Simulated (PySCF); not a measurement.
## Trend along the halogens: MI cations

PBE0 with double-zeta basis sets in PySCF, for the lowest determinant that a PBE0 search found; no spin–orbit coupling. De refers to high-spin ground-configuration atoms (the charge goes to the atom of lower measured ionisation energy or higher electron affinity, which is not always the lowest computed limit). A positive dipole points towards I; it is taken about the centre of mass and depends on that origin.

| M | basis | charged atom | state (unpaired electrons) | Re (Å) | ωe (cm⁻¹) | De (eV) | μ (D) |
| --- | --- | --- | --- | --- | --- | --- | --- |
| F | def2-SVP | I+ | doublet (π ↑) | 1.877 | 715 | 2.42 | 2.24 |
| Br | def2-SVP | I+ | doublet (π ↑) | 2.404 | 309 | 2.63 | 0.79 |
| At | def2-SVP | At+ | doublet (π ↑) | 2.695 | 213 | n/a | 0.36 |

The row for M = Cl is missing. Estimate Re, ωe and De as the mean of the rows for F and Br, and compare with the calculation.

The means are 2.140 Å, 512 cm⁻¹ and 2.52 eV. PBE0 in def2-SVP gives ICl⁺ as a doublet (π ↑) with Re = 2.272 Å, ωe = 437 cm⁻¹, De = 2.50 eV, so the estimate is off by -13.1 pm, +17 % and +0.02 eV.

These are scalar-relativistic numbers at best; spin–orbit coupling would shift them, the dissociation energy most. For an ion De counts to the pair picked by the measured ionisation energies or electron affinities, which need not be the lowest pair at this level. States were picked by a PBE0 search and need not be the measured ground states.
